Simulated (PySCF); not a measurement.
A series of related molecules.

All values: CAM-B3LYP/def2-SVPD (PySCF) at GFN2-xTB geometries, gas phase, one conformer each. Core orbitals are frozen in the response; Δα² is half the sum of the squared differences of the principal polarisabilities.

(1) Rank by polarisability anisotropy Δα, highest first.
A. `CC1=CP=C(Cl)P=C1`
B. `Cc1cpcpc1Cl`
C. `Cc1cpcpc1C#N`
D. `CC1=CP=CP=C1`
E. `Cc1cpc([SiH3])pc1`
F. `Cc1cpc(F)pc1`

(2) Rank by mean static polarisability, highest first.
A. `Cc1cpcpc1Cl`
B. `CC1=CP=CP=C1`
C. `Cc1cpc([SiH3])pc1`
D. `C(=O)c1pcc(C)cp1`
E. `CC1=CP=CP=C1C`

Answers

(1) C (12.35 Å³), E (11.68 Å³), A (11.33 Å³), B (10.95 Å³), F (8.93 Å³), D (8.64 Å³).

(2) C (20.08 Å³), D (18.28 Å³), A (17.96 Å³), E (17.72 Å³), B (15.74 Å³).

All values together:

```json
{"SMILES": "Cc1cpcpc1", "change": "parent", "formula": "C5H6P2", "μ (D)": "1.86", "HOMO (eV)": "-8.34", "LUMO (eV)": "-0.95", "α (Å³)": "15.74", "Δα (Å³)": "8.64", "electrons": "66", "α per electron (Å³)": "0.238"}
{"SMILES": "Cc1cpcpc1C", "change": "H replaced by CH3", "formula": "C6H8P2", "μ (D)": "2.24", "HOMO (eV)": "-8.02", "LUMO (eV)": "-0.81", "α (Å³)": "17.72", "Δα (Å³)": "10.03", "electrons": "74", "α per electron (Å³)": "0.240"}
{"SMILES": "Cc1cpc([SiH3])pc1", "change": "H replaced by SiH3", "formula": "C5H8P2Si", "μ (D)": "2.33", "HOMO (eV)": "-8.39", "LUMO (eV)": "-1.06", "α (Å³)": "20.08", "Δα (Å³)": "11.68", "electrons": "82", "α per electron (Å³)": "0.245"}
{"SMILES": "Cc1cpc(C=O)pc1", "change": "H replaced by CHO", "formula": "C6H6OP2", "μ (D)": "5.02", "HOMO (eV)": "-8.71", "LUMO (eV)": "-1.77", "α (Å³)": "18.28", "Δα (Å³)": "11.88", "electrons": "80", "α per electron (Å³)": "0.228"}
{"SMILES": "Cc1cpc(Cl)pc1", "change": "H replaced by Cl", "formula": "C5H5ClP2", "μ (D)": "3.55", "HOMO (eV)": "-8.34", "LUMO (eV)": "-1.24", "α (Å³)": "18.08", "Δα (Å³)": "11.33", "electrons": "82", "α per electron (Å³)": "0.221"}
{"SMILES": "Cc1cpc(F)pc1", "change": "H replaced by F", "formula": "C5H5FP2", "μ (D)": "3.54", "HOMO (eV)": "-8.50", "LUMO (eV)": "-1.22", "α (Å³)": "15.87", "Δα (Å³)": "8.93", "electrons": "74", "α per electron (Å³)": "0.214"}
{"SMILES": "Cc1cpcpc1C#N", "change": "H replaced by CN", "formula": "C6H5NP2", "μ (D)": "3.88", "HOMO (eV)": "-8.75", "LUMO (eV)": "-1.94", "α (Å³)": "18.32", "Δα (Å³)": "12.35", "electrons": "78", "α per electron (Å³)": "0.235"}
{"SMILES": "Cc1cpcpc1F", "change": "H replaced by F", "formula": "C5H5FP2", "μ (D)": "1.48", "HOMO (eV)": "-8.27", "LUMO (eV)": "-1.10", "α (Å³)": "15.86", "Δα (Å³)": "8.90", "electrons": "74", "α per electron (Å³)": "0.214"}
{"SMILES": "Cc1cpcpc1Cl", "change": "H replaced by Cl", "formula": "C5H5ClP2", "μ (D)": "1.50", "HOMO (eV)": "-8.19", "LUMO (eV)": "-1.25", "α (Å³)": "17.96", "Δα (Å³)": "10.95", "electrons": "82", "α per electron (Å³)": "0.219"}
```

Conformers: `[CH3:1][c:2]1[cH:3][p:4][c:5]([CH:6]=[O:7])[p:8][cH:9]1` with P4–C5–C6–O7 1°.

Give the shifts from the parent, `Cc1cpcpc1`.

```json
{"SMILES": "Cc1cpcpc1C", "change in μ (D)": "+0.38", "change in HOMO (eV)": "+0.32", "change in LUMO (eV)": "+0.14", "change in mean α (Å³)": "+1.98"}
{"SMILES": "Cc1cpc([SiH3])pc1", "change in μ (D)": "+0.47", "change in HOMO (eV)": "-0.05", "change in LUMO (eV)": "-0.11", "change in mean α (Å³)": "+4.34"}
{"SMILES": "Cc1cpc(C=O)pc1", "change in μ (D)": "+3.16", "change in HOMO (eV)": "-0.37", "change in LUMO (eV)": "-0.82", "change in mean α (Å³)": "+2.54"}
{"SMILES": "Cc1cpc(Cl)pc1", "change in μ (D)": "+1.69", "change in HOMO (eV)": "0.00", "change in LUMO (eV)": "-0.29", "change in mean α (Å³)": "+2.34"}
{"SMILES": "Cc1cpc(F)pc1", "change in μ (D)": "+1.68", "change in HOMO (eV)": "-0.16", "change in LUMO (eV)": "-0.27", "change in mean α (Å³)": "+0.13"}
{"SMILES": "Cc1cpcpc1C#N", "change in μ (D)": "+2.02", "change in HOMO (eV)": "-0.41", "change in LUMO (eV)": "-0.99", "change in mean α (Å³)": "+2.58"}
{"SMILES": "Cc1cpcpc1F", "change in μ (D)": "-0.38", "change in HOMO (eV)": "+0.07", "change in LUMO (eV)": "-0.15", "change in mean α (Å³)": "+0.12"}
{"SMILES": "Cc1cpcpc1Cl", "change in μ (D)": "-0.36", "change in HOMO (eV)": "+0.15", "change in LUMO (eV)": "-0.30", "change in mean α (Å³)": "+2.22"}
```

How closely does the mean polarisability follow the number of electrons in this set?

The correlation coefficient is 0.79; α per electron runs from 0.214 to 0.245 Å³.

Run times: 9 timed runs behind this (TDDFT CAM-B3LYP/def2-SVPD; inputs of 13 to 16 atoms) needed 37 s to 2.4 min of wall time each (median 73 s), on one thread of Arm Neoverse V1 or Arm Neoverse V2 (where recorded). Some hosts were shared with other jobs, which can slow a run.
